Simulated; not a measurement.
PBE against PBE0 for WF4(OH), multiplicity 2. Each level is taken at its own relaxed geometries (where no basis is named, def2-TZVP with def2 ECPs; DFT functionals carry a dispersion term only where D3 is named).

The structure compared is the lowest at PBE0 among those that both levels reach and that pass the checks made (modes over 15 cm⁻¹, clear bonding, no singlet with degenerate open orbitals and, where defined, T1 under 0.022 for singlets or 0.03 for open shells and <S²> within 0.1 of the pure value). Its geometry at PBE0:

```xyz
7

W      0.1344    -0.0055    -0.3904
F      0.0593    -1.7092    -1.0528
F     -1.7535    -0.0054    -0.1558
F      0.0535     1.6780    -1.1019
F      1.9991    -0.0059    -0.6424
O      0.1918     0.0216     1.4626
H     -0.6845     0.0262     1.8809
```
Charge 0, spin multiplicity 2.

```tsv
quantity	PBE	PBE0	PBE − PBE0
trigonal bipyramidal, trans F/O (Cs) above distorted trigonal bipyramidal, trans F/F (Cs) [O–W 1.90 against 1.85 Å; sorted bond angles differing by up to 66°, perhaps another electronic state] (kcal/mol)	7.7	7.6	0.0
shortest F–W bond (Å)	1.851	1.829	+0.021
longest F–W bond (Å)	1.923	1.902	+0.021
mean O–H bond (Å)	0.986	0.971	+0.015
mean O–W bond (Å)	1.873	1.854	+0.019
highest mode (cm⁻¹)	3480	3714	-234
harmonic zero-point energy (kcal/mol)	13.82	14.51	-0.69
```

Energy differences are electronic, without zero-point terms. The ab initio and DFT runs are unrestricted. Only some starts were tried; other isomers or loose complexes may lie lower. Modes are matched by rank, not by symmetry. 

PBE0 is itself an approximate functional, so these are differences between two approximations. Differences are taken before rounding.
Like structures have the same bonds, angles within 12° and torsions within 30°; open shells and d-metal species must also agree within 0.045 Å and 12 % in the top mode, and such a diatomic may not be both longer by over 0.015 Å and stiffer by over 3 % at one level, to screen out the grossest mismatches of electronic state.
Spin–orbit coupling is left out, which matters for heavy atoms. The multiplicity was held at 2; other spin states were not compared, and one may lie lower.
Bonds are judged by distance (1.2 times the sum of covalent radii, 1.32 for bridging hydrogen, 1.5 where pieces are held stiffly; atoms across a flat four-ring of two O, N, S or halogen bridges, and doubly bridged s-block atoms, are not joined).
